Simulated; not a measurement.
**A family of molecules: the dipole moment**

One atom is swapped for its congeners: C4H9Cl `CC(C)(C)Cl`; Si(CH3)3Cl (chlorotrimethylsilane); Ge(CH3)3Cl (chlorotrimethylgermane); Sn(CH3)3Cl (trimethyltin chloride). All are singlets with charge 0.

Shapes, held fixed at every level: PBE0-D4/def2-TZVP. Programs: an electronic-structure code. Values in D.

```csv
level,C4H9Cl,Si(CH3)3Cl,Sn(CH3)3Cl
PBE-D4/def2-TZVPP,2.09,2.11,3.23
r2SCAN-D4/def2-TZVPP,2.23,2.18,3.34
B3LYP-D4/def2-TZVPP,2.16,2.15,3.31
wB97M-V/def2-TZVPP,2.16,2.14,3.31
measured,2.13,–,–
```

Q: Estimate the column for Ge(CH3)3Cl from its neighbours.

A: The mean of the neighbours at wB97M-V/def2-TZVPP is 2.73 D, against 2.79 from the run. All rows: PBE-D4/def2-TZVPP 2.72; r2SCAN-D4/def2-TZVPP 2.82; B3LYP-D4/def2-TZVPP 2.78; wB97M-V/def2-TZVPP 2.79 D. At wB97M-V/def2-TZVPP the dipole moment isn't monotonic: it is largest for Sn and smallest for Si (3.31 and 2.14 D). 3 of 4 levels show this order throughout; 3 agree on the largest and the smallest. Measured values: NIST CCCBDB. For atoms past krypton def2 sets carry core potentials with scalar relativity. Relativity is left out for Ge unless named.

Timing: 16 timed runs behind this (inputs of 14 atoms) took 2 to 17 s of wall time each (median 5.9 s), on 2 to 4 threads of various AMD EPYC, Arm Neoverse and Intel Xeon processors, plus one NVIDIA H100 GPU for 8 of the runs. The hosts and some GPUs were shared, so the times are rough. The program was a development build.
